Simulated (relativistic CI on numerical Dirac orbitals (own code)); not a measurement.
## Energy levels of Fm²⁺

Calculated at this level of theory: Dirac-Coulomb-Breit CI, separate exchange-only KLI orbitals for each configuration, QED by a radiative potential, valence Slater integrals scaled by 0.85 (own radial code, finite nucleus).

Configurations in the expansion (outside the closed core [Rn]): 5f¹².

The lowest level is 5f¹² ³H6, with 97 % of that term; Hund's rules for 5f¹² give ³H with J = 6, in agreement.

| No. | Configuration | Term | J | E (cm⁻¹) | % | Lifetime (s) | jj configuration (%) |
| --- | --- | --- | --- | --- | --- | --- | --- |
| 1 | 5f¹² | ³H | 6 | 0.0 | 97 |  | 5f7/2^6 (95) |
| 2 | 5f¹² | ³F | 4 | 3412.8 | 60 | 6.83e+04 | 5f7/2^6 (100) |
| 3 | 5f¹² | ¹D | 2 | 13084.8 | 46 | 1.82e+02 | 5f7/2^6 (86) |
| 4 | 5f¹² | ³H | 5 | 13092.5 | 100 | 1.69e-02 | 5f5/2^5 5f7/2^7 (100) |
| 5 | 5f¹² | ³H | 4 | 16646.5 | 36 | 3.98e-02 | 5f5/2^5 5f7/2^7 (97) |
| 6 | 5f¹² | ³F | 3 | 17650.4 | 100 | 2.18e-02 | 5f5/2^5 5f7/2^7 (100) |
| 7 | 5f¹² | ³P | 2 | 27343.4 | 54 | 2.11e-02 | 5f5/2^5 5f7/2^7 (70) |
| 8 | 5f¹² | ³P | 0 | 29158.5 | 81 | 3.92e+00 | 5f7/2^6 (85) |
| 9 | 5f¹² | ³H | 4 | 29263.6 | 59 | 9.94e-03 | 5f5/2^4 5f7/2^8 (97) |
| 10 | 5f¹² | ¹I | 6 | 31353.6 | 97 | 3.48e-02 | 5f5/2^5 5f7/2^7 (95) |
| 11 | 5f¹² | ³P | 1 | 34262.0 | 100 | 3.04e-02 | 5f5/2^5 5f7/2^7 (100) |
| 12 | 5f¹² | ¹D | 2 | 40771.3 | 49 | 8.56e-03 | 5f5/2^4 5f7/2^8 (81) |
| 13 | 5f¹² | ¹S | 0 | 66608.2 | 81 | 2.69e-03 | 5f5/2^4 5f7/2^8 (85) |

Energies count from the lowest computed level; lifetimes are radiative, by E1, M1, E2, M2 decay to levels of this space only. Filled j subshells are mostly left out of the jj labels.

The mean weight of the leading LS term, summed over parents, in these 13 levels is 74 %, and that of the leading jj configuration (from the same eigenvectors) 92 %, so jj coupling describes them better and the LS labels are nominal.

One configuration and one scale for all Slater integrals: terms of lower spin can come out thousands of cm⁻¹ low, and their order can be wrong.

LS names give the leading component of a level, which can be under half, so a name can repeat, a term be missing and a line seem to break the LS rules.

The run behind this took 0.16 s of wall time on one thread (processor not recorded).
